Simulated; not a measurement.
Input:

Input:
```yaml
crystal:
  periodic: [false, false, false]
  atoms:
    - {symbol: Mg, position_ang: [-0.00000000, -0.00000000, -1.83056583]}
    - {symbol: Mg, position_ang: [0.00000000, 0.00000000, 1.83056583]}
basis:
  gaussian:
    orbitals: def2-TZVPD
hamiltonian:
  xc: {name: LC-wPBE}
output: {forces: true}
```

Task: Which total energy does the run end on?

Result: -399.96591 Eh (LC-wPBE/def2-TZVPD). The basis has 70 functions.
